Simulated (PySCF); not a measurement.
Geometries of 4 isomers of C2H5ClO2Si, from PySCF, PBE0-D3(BJ)/def2-SVP geometry optimisation, gas phase. One conformer each, no zero-point energy, no frequencies.

Question: Which is lowest in electronic energy at this level?
A.
```xyz
11
angstrom
Cl     5.584    0.301    2.462
Si     3.909   -0.172    1.377
O      2.570   -0.195    2.365
C      1.604    0.725    1.885
C      2.331    1.738    0.987
O      3.411    1.054    0.370
H      4.189   -1.420    0.644
H      1.113    1.220    2.737
H      0.831    0.179    1.315
H      2.719    2.585    1.582
H      1.666    2.144    0.209
```
B.
```xyz
11
angstrom
C     -1.926    0.113    0.487
C     -0.599    0.277   -0.178
O     -0.377    0.939   -1.165
O      0.389   -0.398    0.424
Si     1.909   -0.207   -0.345
Cl     3.155   -1.364    0.811
H     -2.687    0.689   -0.050
H     -2.196   -0.953    0.507
H     -1.857    0.447    1.532
H      1.879   -0.774   -1.710
H      2.362    1.199   -0.257
```
C.
```xyz
11
angstrom
O      0.774    0.666   -0.967
Si    -0.449    0.607    0.136
O     -0.780   -0.932    0.742
C     -2.170   -0.904    0.388
C     -2.260    0.419   -0.402
Cl    -3.437    1.606    0.210
H      0.815   -0.030   -1.630
H     -0.126    1.665    1.118
H     -2.811   -0.883    1.285
H     -2.429   -1.793   -0.211
H     -2.452    0.277   -1.475
```
D.
```xyz
11
angstrom
O      1.981    1.103    0.112
Si     0.460    0.709    0.591
O     -0.530   -0.091   -0.517
C     -1.493    0.968   -0.605
C     -0.857    2.050    0.288
Cl    -0.183    3.437   -0.631
H      2.020    1.765   -0.590
H      0.613    0.009    1.885
H     -1.627    1.297   -1.648
H     -2.469    0.636   -0.211
H     -1.497    2.453    1.082
```

Answer: A. That is `Cl[SiH]1OCCO1`, 6.1 kcal/mol below the next.

```csv
SMILES,atoms numbered as above,E (Eh),relative (kcal/mol),relative (kJ/mol),dipole (D)
Cl[SiH]1OCCO1,[Cl:1][SiH:2]1[O:3][CH2:4][CH2:5][O:6]1,-978.55118,0.0,0.0,2.13
CC(=O)O[SiH2]Cl,[CH3:1][C:2](=[O:3])[O:4][SiH2:5][Cl:6],-978.54144,6.1,25.6,1.58
O[Si@@H]1OC[C@@H]1Cl,[OH:1][Si@@H:2]1[O:3][CH2:4][C@@H:5]1[Cl:6],-978.49240,36.9,154.4,1.65
O[Si@@H]1OC[C@H]1Cl,[OH:1][Si@@H:2]1[O:3][CH2:4][C@H:5]1[Cl:6],-978.49033,38.2,159.8,2.27
```

As drawn, the highest has a four-membered ring, an O–H bond and an Si–C bond, which the lowest lacks.

Time and hardware: 4 timed runs behind this (PBE0-D3(BJ)/def2-SVP geometry optimisation; inputs of 11 atoms) took 20 to 68 s of wall time each, on one thread of various Arm Neoverse and Intel Xeon processors. The hosts were shared with other jobs, which can slow a run.
